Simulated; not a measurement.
Results of a calculation; reference values are marked as such.
All-electron atom: Rf XIII in [Rn] 5f6. Code: a radial shooting solver on a logarithmic mesh with Libxc functionals. Model: scalar-relativistic Kohn-Sham, PBEsol, spin-polarised, spherical densities, finite nucleus; open shells are filled with parallel spins first (spin-orbit coupling, left out, can overturn this in heavy ions); Fermi nuclear charge, rms radius 5.95 fm (estimated from 0.836 A^(1/3) + 0.57 fm).

Normalised radial functions P(r) = r R(r), r in bohr:

r	5f up
0.0005558	0.0000
0.0007354	0.0000
0.0009808	0.0000
0.001298	0.0000
0.001731	0.0000
0.00229	0.0000
0.003055	0.0000
0.004042	0.0000
0.00539	0.0000
0.007132	0.0001
0.009513	0.0003
0.01259	0.0009
0.01679	0.0023
0.02221	0.0061
0.02963	0.0155
0.0392	0.0369
0.05228	0.0841
0.06917	0.1726
0.09226	0.3235
0.1221	0.5177
0.1628	0.6899
0.2154	0.6846
0.2873	0.3534
0.3802	-0.2687
0.5071	-0.9427
0.6709	-1.2631
0.8948	-1.0988
1.184	-0.6628
1.579	-0.2578
2.089	-0.0612
2.787	-0.0069
3.687	-0.0003

5f up: eigenvalue -238.86 eV, 1 radial node at r = 0.340 bohr, <r> = 0.787 bohr, 90 % of the charge inside 1.17 bohr.

Run time: the run behind this needed 0.3 s (wall time) on one thread (processor not recorded).
